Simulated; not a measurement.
Cs52+, 3 electrons, occupied as [He] 2s1.

Calculated with a radial shooting solver on a logarithmic mesh with Libxc functionals: scalar-relativistic Kohn-Sham, BLYP, spin-polarised, spherical densities, finite nucleus; open shells are filled with parallel spins first (spin-orbit coupling, left out, can overturn this in heavy ions); Fermi nuclear charge, rms radius 4.8041 fm.

Energy parts (eV):
total: -95152.19
kinetic: 103541.96
electron-nucleus: -200298.66
Hartree: 2749.98
exchange-correlation: -1145.47

Orbitals (lengths in bohr, moments of r in powers of bohr):
orbital  occ.  eigenvalue (eV)      <r^2>
1s up       1        -41294.09  0.0009141
1s down     1        -41277.87  0.0009137
2s up       1        -10137.79    0.01305
2p up       0        -9724.870   0.009989
3s up       0        -4390.869    0.06684
3d up       0        -4195.135    0.04410

The highest occupied level is 2s up at -10137.8 eV. The density falls to 0.001 e/bohr^3 at r = 0.36 bohr. Summed over all electrons, <r^2> = 0.01488 bohr^2, which gives a Langevin (diamagnetic) susceptibility term of -0.0118 x 10^-6 cm^3/mol.

Cost: the run behind this took 0.06 s (wall time) on one thread of Arm Neoverse V2. The host was shared, so the time is rough.
